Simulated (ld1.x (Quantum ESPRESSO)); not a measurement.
# dysprosium: ultrasoft pseudisation with PBE, fully relativistic reference atom.

The input file (ld1.x (Quantum ESPRESSO) 7.5):

```
&input
   title='Dy', zed=66., rel=2, dft='PBE', iswitch=3,
   config='[Xe] 4f10 5d0 6s1 6p0', rel_dist='average',
   nld=7, rlderiv=3.20, eminld=-6.0, emaxld=5.0, deld=0.02
 /
 &inputp
   pseudotype=3, tm=.true., lloc=-1, rcloc=1.15,
   nlcc=.false.,
   file_pseudopw='Dy.UPF', file_wfcaegen='ae.wfc', file_wfcncgen='nc.wfc', file_beta='beta', file_chi='chi', file_wfcusgen='us.wfc'
 /
8
5S  1  0   2.00   0.00  1.65  1.85  0.0
6S  2  0   1.00   0.00  1.65  1.85  0.0
5P  2  1   6.00   0.00  2.35  2.95  0.0
6P  3  1   0.00   0.00  2.35  2.95  0.0
5D  3  2   0.00   0.00  1.85  2.15  0.0
5D  3  2   0.00   0.65  1.85  2.15  0.0
4F  4  3  10.00   0.00  1.20  1.50  0.0
4F  4  3   0.00   2.35  1.20  1.50  0.0
 &test
   configts(1)='4f10 5s2 5p6 5d0 6s1 6p0'
 /
```

Command:

```bash
ld1.x < Dy.in > Dy.out
```

Output (shortened: banner, matrices, multipoles, cross overlaps and the repeated all-electron block are left out):

```
Program LD1 v.7.5
     --------------------------- All-electron run ----------------------------

     Dy
     dirac relativistic calculation

     atomic number is 66.00
     dft =PBE   lsd =0 sic =0 latt =0  beta=0.20 tr2=1.0E-14
     Exchange-correlation= PBE
                           (   1   4   3   4   0   0   0)
     mesh =1265 r(mesh) = 100.51885 a.u. xmin = -7.00 dx = 0.01250
     1 Ry =  13.60569312 eV, c = 137.03599908

     n l j   nl                  e(Ry)          e(Ha)          e(eV)
     Spin orbit split results
     1 0 0.5 1S 1( 2.00)     -3940.2058     -1970.1029    -53609.2311
     2 0 0.5 2S 1( 2.00)      -656.1668      -328.0834     -8927.6039
     2 1 0.5 2P 1( 2.00)      -624.0152      -312.0076     -8490.1594
     2 1 1.5 2P 1( 4.00)      -565.1967      -282.5984     -7689.8929
     3 0 0.5 3S 1( 2.00)      -146.4170       -73.2085     -1992.1048
     3 1 0.5 3P 1( 2.00)      -132.4059       -66.2030     -1801.4746
     3 1 1.5 3P 1( 4.00)      -120.1905       -60.0953     -1635.2751
     4 0 0.5 4S 1( 2.00)       -29.3371       -14.6685      -399.1514
     4 1 0.5 4P 1( 2.00)       -23.8121       -11.9061      -323.9808
     4 1 1.5 4P 1( 4.00)       -21.0829       -10.5415      -286.8480
     3 2 1.5 3D 1( 4.00)       -96.1366       -48.0683     -1308.0044
     3 2 2.5 3D 1( 6.00)       -93.4694       -46.7347     -1271.7160
     5 0 0.5 5S 1( 2.00)        -4.0661        -2.0331       -55.3223
     5 1 0.5 5P 1( 2.00)        -2.5832        -1.2916       -35.1460
     5 1 1.5 5P 1( 4.00)        -2.2386        -1.1193       -30.4573
     4 2 1.5 4D 1( 4.00)       -11.9930        -5.9965      -163.1732
     4 2 2.5 4D 1( 6.00)       -11.4989        -5.7495      -156.4507
     4 3 2.5 4F 1( 4.29)        -0.7365        -0.3682       -10.0206
     4 3 3.5 4F 1( 5.71)        -0.6719        -0.3360        -9.1421
     5 2 1.5 5D 1( 0.00)        -0.5162        -0.2581        -7.0229
     5 2 2.5 5D 1( 0.00)        -0.4968        -0.2484        -6.7599
     6 0 0.5 6S 1( 1.00)        -0.6500        -0.3250        -8.8434
     6 1 0.5 6P 1( 0.00)        -0.4188        -0.2094        -5.6986
     6 1 1.5 6P 1( 0.00)        -0.3907        -0.1954        -5.3162
     Averaged results
     1 0     1S 1( 2.00)     -3940.2058     -1970.1029    -53609.2311
     2 0     2S 1( 2.00)      -656.1668      -328.0834     -8927.6039
     2 1     2P 1( 6.00)      -584.8029      -292.4014     -7956.6484
     3 0     3S 1( 2.00)      -146.4170       -73.2085     -1992.1048
     3 1     3P 1( 6.00)      -124.2623       -62.1312     -1690.6749
     4 0     4S 1( 2.00)       -29.3371       -14.6685      -399.1514
     4 1     4P 1( 6.00)       -21.9927       -10.9963      -299.2256
     3 2     3D 1(10.00)       -94.5363       -47.2681     -1286.2314
     5 0     5S 1( 2.00)        -4.0661        -2.0331       -55.3223
     5 1     5P 1( 6.00)        -2.3534        -1.1767       -32.0202
     4 2     4D 1(10.00)       -11.6966        -5.8483      -159.1397
     4 3     4F 1(10.00)        -0.6996        -0.3498        -9.5186
     5 2     5D 1( 0.00)        -0.5046        -0.2523        -6.8651
     6 0     6S 1( 1.00)        -0.6500        -0.3250        -8.8434
     6 1     6P 1( 0.00)        -0.4001        -0.2001        -5.4436

     final scf error:  6.2E-15 reached in  28 iterations

     Etot =  -24336.009253 Ry,  -12168.004626 Ha, -331108.273729 eV

     Ekin =   26699.842776 Ry,   13349.921388 Ha,  363269.867238 eV
     Encl =  -59982.856873 Ry,  -29991.428436 Ha, -816108.343253 eV
     Eh   =    9475.630729 Ry,    4737.815365 Ha,  128922.523847 eV
     Exc  =    -528.625884 Ry,    -264.312942 Ha,   -7192.321561 eV

     normalization and overlap integrals

     s(1S/1S) =  1.000000  <r> =   0.0211  <r2> =    0.0006  r(max) =   0.0134
     s(2S/2S) =  1.000000  <r> =   0.0892  <r2> =    0.0095  r(max) =   0.0760
     s(2P/2P) =  1.000000  <r> =   0.0744  <r2> =    0.0068  r(max) =   0.0577
     s(2P/2P) =  1.000000  <r> =   0.0814  <r2> =    0.0081  r(max) =   0.0638
     s(3S/3S) =  1.000000  <r> =   0.2341  <r2> =    0.0628  r(max) =   0.2145
     s(3P/3P) =  1.000000  <r> =   0.2238  <r2> =    0.0583  r(max) =   0.2040
     s(3P/3P) =  1.000000  <r> =   0.2371  <r2> =    0.0652  r(max) =   0.2145
     s(4S/4S) =  1.000000  <r> =   0.5298  <r2> =    0.3172  r(max) =   0.4955
     s(4P/4P) =  1.000000  <r> =   0.5404  <r2> =    0.3326  r(max) =   0.4955
     s(4P/4P) =  1.000000  <r> =   0.5710  <r2> =    0.3711  r(max) =   0.5275
     s(3D/3D) =  1.000000  <r> =   0.2096  <r2> =    0.0517  r(max) =   0.1712
     s(3D/3D) =  1.000000  <r> =   0.2138  <r2> =    0.0536  r(max) =   0.1734
     s(5S/5S) =  1.000000  <r> =   1.3020  <r2> =    1.9101  r(max) =   1.1593
     s(5P/5P) =  1.000000  <r> =   1.4707  <r2> =    2.4629  r(max) =   1.2653
     s(5P/5P) =  1.000000  <r> =   1.5766  <r2> =    2.8336  r(max) =   1.3470
     s(4D/4D) =  1.000000  <r> =   0.6036  <r2> =    0.4232  r(max) =   0.5275
     s(4D/4D) =  1.000000  <r> =   0.6145  <r2> =    0.4386  r(max) =   0.5408
     s(4F/4F) =  1.000000  <r> =   0.8644  <r2> =    1.0276  r(max) =   0.5341
     s(4F/4F) =  1.000000  <r> =   0.8847  <r2> =    1.0871  r(max) =   0.5408
     s(5D/5D) =  1.000000  <r> =   2.7499  <r2> =    9.1694  r(max) =   1.9845
     s(5D/5D) =  1.000000  <r> =   2.8360  <r2> =    9.7487  r(max) =   2.0347
     s(6S/6S) =  1.000000  <r> =   3.7185  <r2> =   15.5738  r(max) =   3.2312
     s(6P/6P) =  1.000000  <r> =   4.6498  <r2> =   24.3869  r(max) =   4.0465
     s(6P/6P) =  1.000000  <r> =   4.9081  <r2> =   27.1196  r(max) =   4.2539

     ------------------------ End of All-electron run ------------------------

     --------------------- Generating US pseudopotential ---------------------

      Generating local potential from pseudized AE potential:
      Matching radius rcloc =   1.1500

      Local pseudo, rcloc= 1.145 Estimated cut-off energy=    18.76 Ry

     Fully relativistic calculation: |psi|^2

     Wfc 5S LC norm =  0.99972027 SC norm =  0.00027972 missing  0.00000001

     Wfc 6S LC norm =  0.99996539 SC norm =  0.00003259 missing  0.00000202

     Wfc 5P LC norm =  0.99978190 SC norm =  0.00021808 missing  0.00000003

     Wfc 5P LC norm =  0.99980952 SC norm =  0.00019033 missing  0.00000015

     Wfc 6P LC norm =  0.99997806 SC norm =  0.00002161 missing  0.00000033

     Wfc 6P LC norm =  0.99997988 SC norm =  0.00001710 missing  0.00000302

     Wfc 5D LC norm =  0.99993681 SC norm =  0.00006316 missing  0.00000004

     Wfc 5D LC norm =  0.99994085 SC norm =  0.00005590 missing  0.00000325

     Wfc 4F LC norm =  0.99942950 SC norm =  0.00057050 missing  0.00000000

     Wfc 4F LC norm =  0.99944417 SC norm =  0.00055572 missing  0.00000011

      Wfc   5S  rcut= 1.666  Using Troullier-Martins method
      Wfc-us  5S rcutus= 1.841  Estimated cut-off energy=    15.68 Ry

      Wfc   6S  rcut= 1.666  Using Troullier-Martins method
      Wfc-us  6S rcutus= 1.841  Estimated cut-off energy=    30.04 Ry

      Wfc   5P  rcut= 2.364  Using Troullier-Martins method
      Wfc-us  5P rcutus= 2.960  Estimated cut-off energy=    10.14 Ry

      Wfc   5P  rcut= 2.364  Using Troullier-Martins method
      Wfc-us  5P rcutus= 2.960  Estimated cut-off energy=    10.00 Ry

      Wfc   6P  rcut= 2.364  Using Troullier-Martins method
      Wfc-us  6P rcutus= 2.960  Estimated cut-off energy=     7.81 Ry

      Wfc   6P  rcut= 2.364  Using Troullier-Martins method
      Wfc-us  6P rcutus= 2.960  Estimated cut-off energy=    18.88 Ry

      Wfc   5D  rcut= 1.841  Using Troullier-Martins method
      Wfc-us  5D rcutus= 2.139  Estimated cut-off energy=    24.39 Ry

      Wfc   5D  rcut= 1.841  Using Troullier-Martins method
      Wfc-us  5D rcutus= 2.139  Estimated cut-off energy=    24.32 Ry

      Wfc   5D  rcut= 1.841  Using Troullier-Martins method
      Wfc-us  5D rcutus= 2.139  Estimated cut-off energy=    27.81 Ry

      Wfc   5D  rcut= 1.841  Using Troullier-Martins method
      Wfc-us  5D rcutus= 2.139  Estimated cut-off energy=    27.47 Ry

      Wfc   4F  rcut= 1.204  Using Troullier-Martins method
      Wfc-us  4F rcutus= 1.507  Estimated cut-off energy=    70.22 Ry

      Wfc   4F  rcut= 1.204  Using Troullier-Martins method
      Wfc-us  4F rcutus= 1.507  Estimated cut-off energy=    70.12 Ry

      Wfc   4F  rcut= 1.204  Using Troullier-Martins method
      Wfc-us  4F rcutus= 1.507  Estimated cut-off energy=    61.11 Ry

      Wfc   4F  rcut= 1.204  Using Troullier-Martins method
      Wfc-us  4F rcutus= 1.507  Estimated cut-off energy=    60.92 Ry

     ------------------- End of pseudopotential generation -------------------

     Computing logarithmic derivative in   3.21110

       Warning: n=1, l=0 expected 0 nodes, found 1
       Setting wfc to zero for this iteration
       (This warning will only be printed once per wavefunction)

       Warning: n=2, l=1 expected 0 nodes, found 1
       Setting wfc to zero for this iteration
       (This warning will only be printed once per wavefunction)

       Warning: n=3, l=1 expected 1 nodes, found 2
       Setting wfc to zero for this iteration
       (This warning will only be printed once per wavefunction)

       Zero norm: self consistency problem; state:  9 (l=  1, j=0.5)
       Zero norm: self consistency problem; state: 10 (l=  1, j=1.5)
     Computing logarithmic derivative in   3.21110
     Computing the partial wave expansion
     R is outside the sphere for l=    0 j= 0.50
     R is outside the sphere for l=    0 j= 0.50
     R is outside the sphere for l=    1 j= 0.50
     R is outside the sphere for l=    1 j= 0.50
     R is outside the sphere for l=    1 j= 1.50
     R is outside the sphere for l=    1 j= 1.50
     R is outside the sphere for l=    2 j= 1.50
     R is outside the sphere for l=    2 j= 1.50
     R is outside the sphere for l=    2 j= 2.50
     R is outside the sphere for l=    2 j= 2.50
     R is outside the sphere for l=    3 j= 2.50
     R is outside the sphere for l=    3 j= 2.50
     R is outside the sphere for l=    3 j= 3.50
     R is outside the sphere for l=    3 j= 3.50

     ---------------------- Testing the pseudopotential ----------------------

     Dy
     dirac relativistic calculation

     atomic number is 66.00   valence charge is 20.00
     dft =PBE   lsd =0 sic =0 latt =0  beta=0.20 tr2=1.0E-14
     mesh =1265 r(mesh) = 100.51885 xmin = -7.00 dx = 0.01250

     n l  j  nl             e AE (Ry)       e PS (Ry)    De AE-PS (Ry)
     4 3 2.5 4F   1( 4.29)       -0.73650       -0.76361        0.02711  !
     4 3 3.5 4F   1( 5.71)       -0.67193       -0.69906        0.02713  !
     1 0 0.5 5S   1( 2.00)       -4.06612       -4.09605        0.02993  !
     2 1 0.5 5P   1( 2.00)       -2.58318       -2.61489        0.03170  !
     2 1 1.5 5P   1( 4.00)       -2.23857       -2.27103        0.03245  !
     3 2 1.5 5D   1( 0.00)       -0.51617       -0.54592        0.02975  !
     3 2 2.5 5D   1( 0.00)       -0.49684       -0.52626        0.02942  !
     2 0 0.5 6S   1( 1.00)       -0.64998       -0.59252       -0.05746  !
     3 1 0.5 6P   1( 0.00)       -0.41884       -0.41884        0.00000
     3 1 1.5 6P   1( 0.00)       -0.39073       -0.39073        0.00000

     eps = 5.7E-15  iter = 34

     Etot =  -24336.009253 Ry,  -12168.004626 Ha, -331108.273729 eV
     Etotps =  -290.771672 Ry,    -145.385836 Ha,   -3956.150142 eV

     Ekin =      52.237912 Ry,      26.118956 Ha,     710.732997 eV
     Encl =    -760.275359 Ry,    -380.137680 Ha,  -10344.073229 eV
     Ehrt =     269.259285 Ry,     134.629643 Ha,    3663.459203 eV
     Ecxc =     -29.310202 Ry,     -14.655101 Ha,    -398.785609 eV
     Epseu=     177.316692 Ry,      88.658346 Ha,    2412.516495 eV

     ---------------------- End of pseudopotential test ----------------------
```

A Bessel basis up to 400 Ry misses an occupied level by 1.36 Ry, so cutoffs and ghosts were not judged. Its overlap operator is not positive definite in a basis up to 400 Ry (lowest eigenvalue p3/2 -1.22), so the file is unfit for use: the generalised eigenproblem breaks down once the basis is large enough, and its test numbers describe a broken file. The potential misses its own reference levels by up to 0.8 eV.

Generation and configuration tests took about 2.4 s on one core of a shared server CPU.

Transferability test of the new file with ld1.x, input:

```
&input
   title='Dy', zed=66., rel=2, dft='PBE', iswitch=2,
   config='[Xe] 4f10 5d0 6s1 6p0', rel_dist='average'
 /
 &test
   file_pseudo='Dy.UPF', nconf=8,
   configts(1)='4f10 5s2 5p6 5d0 6s1 6p0',
   configts(2)='4f10 5s2 5p6 5d0 6s2 6p0',
   configts(3)='4f10 5s2 5p6 5d0 6s0 6p0',
   configts(4)='4f9 5s2 5p6 5d0 6s0 6p0',
   configts(5)='4f10 5s2 5p5 5d0 6s2 6p0',
   configts(6)='4f10 5s2 5p6 5d0.5 6s1.5 6p0',
   configts(7)='4f9 5s2 5p6 5d1 6s1 6p0',
   configts(8)='4f9 5s2 5p6 5d0 6s2 6p0'
 /
```

```bash
ld1.x < Dy.test.in > Dy.test.out
```

Pseudopotential blocks of its output, shortened (energy terms left out; the distinct warnings before each block abridged to one line each):

```
     Warning: n=1, l=0 expected 0 nodes, found 1
     Warning: n=2, l=1 expected 0 nodes, found 1
     Warning: n=3, l=1 expected 1 nodes, found 2
     ---------------------- Testing the pseudopotential ----------------------

     n l  j  nl             e AE (Ry)       e PS (Ry)    De AE-PS (Ry)
     4 3 2.5 4F   1( 4.29)       -0.73650       -0.76361        0.02711  !
     4 3 3.5 4F   1( 5.71)       -0.67193       -0.69906        0.02713  !
     1 0 0.5 5S   1( 2.00)       -4.06612       -4.09605        0.02993  !
     2 1 0.5 5P   1( 2.00)       -2.58318       -2.61489        0.03170  !
     2 1 1.5 5P   1( 4.00)       -2.23857       -2.27103        0.03245  !
     3 2 1.5 5D   1( 0.00)       -0.51617       -0.54592        0.02975  !
     3 2 2.5 5D   1( 0.00)       -0.49684       -0.52626        0.02942  !
     2 0 0.5 6S   1( 1.00)       -0.64998       -0.59252       -0.05746  !
     3 1 0.5 6P   1( 0.00)       -0.41884       -0.41884        0.00000
     3 1 1.5 6P   1( 0.00)       -0.39073       -0.39073        0.00000

     eps = 2.2E-15  iter = 36

     Etot =  -24336.009253 Ry,  -12168.004626 Ha, -331108.273729 eV
     Etotps =  -290.771672 Ry,    -145.385836 Ha,   -3956.150140 eV

     ---------------------- End of pseudopotential test ----------------------
```

The test run then stopped with an error in chargeps: “negative rho”.
